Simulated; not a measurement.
`C[SiH2]O[SiH3]` + H₂O → `C[SiH2]O` + `O[SiH3]` at 500 K and 1 bar (formal hydrolysis of the Si–O bond).

Gas-phase electronic energies from the program, PBE0-D4/def2-TZVP geometries. CCSD(T)/CBS adds triple-zeta CCSD(T) − MP2 to the extrapolated MP2 energy (def2 sets, frozen cores). This one scheme is used for every species. One conformer a species, not always the lowest.

```csv
species,CCSD(T)/CBS energy (Eh),H − E (kJ/mol),S (J/(mol·K))
`C[SiH2]O[SiH3]`,-696.28988,269.9,442.2
H₂O,-76.37941,73.2,206.3
`C[SiH2]O`,-405.96945,214.0,347.9
`O[SiH3]`,-366.69042,127.4,292.9
```

H − E and S are ideal-gas, rigid-rotor, harmonic terms from PBE0-D4/def2-TZVP, for one conformer and one mirror image of each species. 1 Eh = 2625.50 kJ/mol, R = 8.31446 J/(mol·K).

**Question.** By hand: ΔE, ΔH, ΔS and ΔG.

**Answer.** ΔE = (-405.96945) + (-366.69042) − (-696.28988) − (-76.37941) = 0.00942 Eh = 24.7 kJ/mol. Δ(H − E) = 214.0 + 127.4 − 269.9 − 73.2 = -1.7, so ΔH = 23.0 kJ/mol. ΔS = 347.9 + 292.9 − 442.2 − 206.3 = -7.7 J/(mol·K). ΔG = 23.0 − 500 × (-7.7)/1000 = 26.9 kJ/mol.

**Question.** By hand: the equilibrium constant, and the temperature at which ΔG would vanish if ΔH and ΔS stayed fixed.

**Answer.** log₁₀ K = −ΔG/(RT ln 10) = -2.8. ΔH and −TΔS have one sign here, so there is no such temperature.

The number of gas molecules stays the same, so ΔS is small and ΔH decides. A doubt of 5 kJ/mol in ΔE shifts log₁₀ K by 0.5 here. Other conformers and mirror images would add mixing entropy, several J/(mol·K) or more a flexible species. Modes under 60 cm⁻¹, often nearly free rotors, make the harmonic entropy too high. These are equilibria of isolated gas molecules and say nothing of rates. Largest T1 diagnostic: 0.011 (customary marks: 0.02 for closed shells, 0.045 for open ones).

ΔS is within the doubt of such terms, so its sign, and with it that verdict, could turn.

Wall times of runs on species here (3 to 12 atoms): PBE0-D4/def2-TZVP relaxation (4 runs), 0.8 to 47 s each; PBE0-D4/def2-TZVP vibrational analysis (4 runs), 0.8 s to 6.1 min each. They ran on 2 threads (processor not recorded). The program was a development build.
